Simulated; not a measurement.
Born–Oppenheimer molecular dynamics of CH7BO2 (11 atoms, charge 0, multiplicity 1). It starts at the highest image of a converged band, a first-order saddle point between two minima.

Computed with RHF/def2-SVP.

```json
{"ensemble": "NVE (velocity Verlet)", "time step": "0.5 fs", "steps asked": "200", "starting velocities drawn for": "300 K", "seed": "3654"}
```

First frame:

```xyz
11
Properties=species:S:1:pos:R:3
B 0.178 0.179 0.406
O -0.748 -0.550 1.432
H -1.547 -0.897 1.064
H 1.335 -0.122 0.558
H -0.278 0.142 -0.711
O -0.174 1.496 1.145
C 0.793 2.333 1.714
H 1.453 1.781 2.386
H 1.393 2.786 0.927
H 0.291 3.124 2.270
H -0.757 0.610 1.716
```

(1) What does the run give?

(2) What happens to the structure?

(3) How do temperature and energy run in time?

## Answers

(1) All steps were run.

```yaml
steps_done: 200
time_covered: 100 fs
mean_temperature_over_the_second_half: 950 K
spread_of_the_potential_energy_over_the_second_half: 6.0 meV per atom
mean_potential_energy_of_the_second_half_above_the_start: -68.8 meV per atom
```

The conserved energy stayed within 0.46 meV per atom of its start (net change -0.062 meV per atom), so the integration is sound. The kinetic energy rose, since the run started high on the potential surface and went downhill. It ends in pieces (CH5BO + H2O), so much of that is their flight and rotation, not heat. A run of 0.1 ps of so small a system gives no equilibrium averages. The orbitals stay closed-shell, which can raise the energy where a bond breaks towards radicals; this wasn't checked here.

(2) Between its relaxed ends the band would form B1–O6, O2–H11 and break B1–O2, O6–H11. These pairs go: B1–O6 1.55 → 1.32 Å, O2–H11 1.19 → 0.90 Å, B1–O2 1.56 → 4.37 Å, O6–H11 1.20 → 5.07 Å. In the last frame they stand as after the step (other bonds may differ from the relaxed reactants and products). It ends as CH5BO + H2O. Pairs count as bonded within 1.25 times the sum of covalent radii (0.12 Å more for H–H). The details hang on the random start.

(3) 
```json
{"time (fs)": "0", "T (K)": "300", "potential energy less start (eV)": "0.000", "conserved less start (meV/atom)": "0.00"}
{"time (fs)": "8", "T (K)": "267", "potential energy less start (eV)": "0.038", "conserved less start (meV/atom)": "0.02"}
{"time (fs)": "16", "T (K)": "459", "potential energy less start (eV)": "-0.182", "conserved less start (meV/atom)": "0.21"}
{"time (fs)": "24", "T (K)": "681", "potential energy less start (eV)": "-0.440", "conserved less start (meV/atom)": "0.26"}
{"time (fs)": "32", "T (K)": "755", "potential energy less start (eV)": "-0.527", "conserved less start (meV/atom)": "0.22"}
{"time (fs)": "40", "T (K)": "909", "potential energy less start (eV)": "-0.707", "conserved less start (meV/atom)": "0.18"}
{"time (fs)": "48", "T (K)": "824", "potential energy less start (eV)": "-0.607", "conserved less start (meV/atom)": "0.23"}
{"time (fs)": "56", "T (K)": "952", "potential energy less start (eV)": "-0.757", "conserved less start (meV/atom)": "0.12"}
{"time (fs)": "64", "T (K)": "936", "potential energy less start (eV)": "-0.738", "conserved less start (meV/atom)": "0.17"}
{"time (fs)": "72", "T (K)": "1006", "potential energy less start (eV)": "-0.821", "conserved less start (meV/atom)": "0.05"}
{"time (fs)": "80", "T (K)": "898", "potential energy less start (eV)": "-0.694", "conserved less start (meV/atom)": "0.10"}
{"time (fs)": "88", "T (K)": "920", "potential energy less start (eV)": "-0.721", "conserved less start (meV/atom)": "0.03"}
{"time (fs)": "96", "T (K)": "852", "potential energy less start (eV)": "-0.642", "conserved less start (meV/atom)": "0.01"}
```

Run time: 3.6 min on 1 thread of Arm Neoverse V2, on a shared host, peak memory 0.15 GiB.
